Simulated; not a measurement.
Values are calculated unless marked as measured or tabulated.
All-electron atom: Rf in [Rn] 5f14 6d3 7s1 (not the ground configuration). Code: a radial shooting solver on a logarithmic mesh with Libxc functionals. Model: scalar-relativistic Kohn-Sham, r2SCAN, spin-polarised, spherical densities, finite nucleus; open shells are filled with parallel spins first (spin-orbit coupling, left out, can overturn this in heavy ions); meta-GGA in the generalised Kohn-Sham scheme; Fermi nuclear charge, rms radius 5.95 fm (estimated from 0.836 A^(1/3) + 0.57 fm).

Local quantities along the radius. ELF = 1/(1 + alpha^2) is the electron localisation function; alpha = (tau - tau_W)/tau_unif compares the Pauli kinetic energy density with that of the uniform gas (summed over spins); s = |grad rho|/(2 (3 pi^2)^(1/3) rho^(4/3)) is the reduced gradient; r v_xc is r times the local exchange-correlation potential of spin up (hartree bohr, multiplicative part alone); -r V(r) is the screened charge that the Kohn-Sham potential of spin up presents (atomic units). tau is taken from the large components.

r (bohr)	ELF	alpha	s	r v_xc	-r V(r)
0.001256	0.999	0.02252	0.8696	-0.2438	103.1
0.001715	0.999	0.02950	0.7837	-0.2898	102.7
0.002362	0.998	0.04157	0.7282	-0.3458	102.2
0.003253	0.996	0.06389	0.7034	-0.4102	101.5
0.004444	0.988	0.1080	0.7077	-0.4803	100.6
0.00612	0.957	0.2107	0.7379	-0.5607	99.39
0.008428	0.823	0.4633	0.7721	-0.6260	97.81
0.01151	0.509	0.9829	0.7295	-0.5531	95.68
0.01586	0.335	1.410	0.5021	-0.6499	93.08
0.02166	0.495	1.009	0.2982	-0.7882	89.87
0.02983	0.728	0.6111	0.3213	-1.002	85.81
0.04108	0.687	0.6742	0.4476	-1.084	80.72
0.05612	0.388	1.256	0.4266	-1.020	74.70
0.07729	0.474	1.053	0.1998	-1.247	67.73
0.1064	0.699	0.6556	0.3079	-1.540	59.86
0.1454	0.422	1.170	0.4236	-1.344	51.19
0.2002	0.471	1.060	0.1580	-1.592	42.25
0.2736	0.709	0.6412	0.3369	-1.872	33.66
0.3767	0.353	1.355	0.5276	-1.402	25.26
0.5188	0.516	0.9676	0.2159	-1.662	18.27
0.7088	0.609	0.8014	0.3892	-1.727	12.21
0.9761	0.459	1.086	0.4932	-1.526	7.486
1.333	0.509	0.9829	0.6014	-1.428	4.567
1.836	0.413	1.192	0.8845	-1.224	2.744
2.529	0.328	1.431	1.009	-1.103	1.783
3.455	0.411	1.198	1.151	-0.9726	1.222
4.758	0.243	1.765	1.974	-0.6386	0.6984
6.552	0.037	5.110	4.125	-0.4159	0.4244
8.951	0.002	22.43	10.10	-0.2260	0.2267

On this mesh the ELF has minima near r = 0.016, 0.066, 0.17, 0.44, 2.5 bohr, which separate the shells, and maxima near 0.035 (0.75), 0.11 (0.70), 0.27 (0.71), 0.60 (0.64), 1.3 (0.51), 3.5 (0.41).

Cost: the calculation behind this took 0.41 s (wall time) on one thread of Arm Neoverse N1. The host was shared with other jobs, which can slow a run.
